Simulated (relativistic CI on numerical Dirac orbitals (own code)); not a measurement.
## Ions with 26 electrons, Dy40+ to At59+

Computed by Dirac-Coulomb-Breit CI, separate exchange-only KLI orbitals for each configuration, model QED (radiative potential, 1s self-energy scaled to tabulated hydrogen-like ionisation energies), unscaled Slater integrals (own radial code, finite nucleus).

Configurations in the expansion (outside the closed core [Ne]): 3s2.3p6.3d8, 3s2.3p6.3d6.4s2, 3s2.3p5.3d9, 3s2.3p4.3d10, 3s.3p6.3d9, 3s2.3p6.3d7.4s, 3s2.3p6.3d7.4p. Levels of other configurations are missing.

Energies above each ion's lowest level, in eV. Levels are followed by their leading LS label, which can pass from one level to another where the coupling changes.

| Ion | 3s2.3p6.3d8 3F_4 | 3s2.3p6.3d8 1D_2 | 3s2.3p6.3d8 3P_0 | 3s2.3p6.3d8 3F_3 | 3s2.3p6.3d8 3P_2 |
| --- | --- | --- | --- | --- | --- |
| Dy40+ | 0 | 7.7296 | 23.756 | 36.507 | 44.478 |
| Ho41+ | 0 | 7.8881 | 24.377 | 39.434 | 47.597 |
| Er42+ | 0 | 8.0475 | 24.999 | 42.534 | 50.889 |
| Tm43+ | 0 | 8.208 | 25.621 | 45.813 | 54.36 |
| Yb44+ | 0 | 8.3695 | 26.243 | 49.279 | 58.017 |
| Lu45+ | 0 | 8.5322 | 26.866 | 52.937 | 61.868 |
| Hf46+ | 0 | 8.6962 | 27.489 | 56.797 | 65.919 |
| Ta47+ | 0 | 8.8615 | 28.114 | 60.864 | 70.177 |
| W48+ | 0 | 9.0282 | 28.739 | 65.146 | 74.651 |
| Re49+ | 0 | 9.1963 | 29.367 | 69.651 | 79.347 |
| Os50+ | 0 | 9.366 | 29.995 | 74.386 | 84.274 |
| Ir51+ | 0 | 9.5371 | 192.22 | 79.359 | 89.439 |
| Pt52+ | 0 | 9.7098 | 203.23 | 84.579 | 94.851 |
| Au53+ | 0 | 9.8841 | 214.75 | 90.053 | 100.52 |
| Hg54+ | 0 | 10.06 | 226.81 | 95.79 | 106.45 |
| Tl55+ | ? | ? | ? | ? | ? |
| Pb56+ | 0 | 10.417 | 252.57 | 108.09 | 119.13 |
| Bi57+ | 0 | 10.598 | 266.31 | 114.66 | 125.9 |
| At59+ | 0 | 10.965 | 295.62 | 128.72 | 140.34 |

Question: Fill in the row of Tl55+.

Answer: 3s2.3p6.3d8 3F_4 0, 3s2.3p6.3d8 1D_2 10.238, 3s2.3p6.3d8 3P_0 239.41, 3s2.3p6.3d8 3F_3 101.8, 3s2.3p6.3d8 3P_2 112.65 (eV).

The lowest level keeps the configuration 3s2.3p6.3d8 and J = 4 throughout.

Run times: 19 timed runs behind this took 0.28 to 0.4 s of wall time each (median 0.35 s), on one thread (processor not recorded).
